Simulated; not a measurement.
Results of a calculation; reference values are marked as such.
Question: The mean radii <r> (bohr) of the occupied orbitals of an atom or ion are listed with their occupations. Level of theory: Dirac Kohn-Sham, LDA (Slater exchange, Perdew-Wang correlation), spin-unpolarised, spherical densities, finite nucleus; Fermi nuclear charge, rms radius of each element as measured or else 0.836 A^(1/3) + 0.57 fm (a radial shooting solver on a logarithmic mesh with Libxc functionals).

| orbital | occ. | <r> |
|---|---|---|
| 1s1/2 | 2 | 0.009494 |
| 2s1/2 | 2 | 0.03889 |
| 2p1/2 | 2 | 0.02993 |
| 2p3/2 | 4 | 0.04370 |
| 3s1/2 | 2 | 0.1034 |
| 3p1/2 | 2 | 0.09527 |
| 3p3/2 | 4 | 0.1198 |
| 3d3/2 | 4 | 0.1020 |
| 3d5/2 | 6 | 0.1086 |
| 4s1/2 | 2 | 0.2220 |
| 4p1/2 | 2 | 0.2170 |
| 4p3/2 | 4 | 0.2617 |
| 4d3/2 | 4 | 0.2528 |
| 4d5/2 | 6 | 0.2644 |
| 4f5/2 | 6 | 0.2434 |
| 4f7/2 | 8 | 0.2488 |
| 5s1/2 | 2 | 0.4373 |
| 5p1/2 | 2 | 0.4429 |
| 5p3/2 | 4 | 0.5293 |
| 5d3/2 | 4 | 0.5566 |
| 5d5/2 | 6 | 0.5817 |
| 6s1/2 | 2 | 0.8780 |
| 6p1/2 | 2 | 0.9281 |
| 5f5/2 | 6 | 0.6595 |
| 5f7/2 | 7 | 0.6746 |
| 6p3/2 | 4 | 1.143 |
| 6d3/2 | 4 | 1.412 |
| 6d5/2 | 5 | 1.507 |
| 7s1/2 | 2 | 2.062 |
| 7p1/2 | 2 | 2.468 |
| 7p3/2 | 2 | 3.473 |

Name the element and its charge. Open shells, if any, fill j = l - 1/2 first.

Answer: Z = 114, flerovium, charge 0: Fl in [Rn] 5f13 6d9 7s2 7p4. The 1s radius gives Z: for a bare nucleus <r> = (2 gamma + 1)/(2Z) with gamma = sqrt(1 - (Z/c)^2), 0.009254 bohr for Z = 114, and screening makes it slightly larger (0.009494 here). The occupations add up to 114, and the charge is Z minus that.

Timing: the calculation behind this took 0.23 s (wall time) on one thread (processor not recorded).
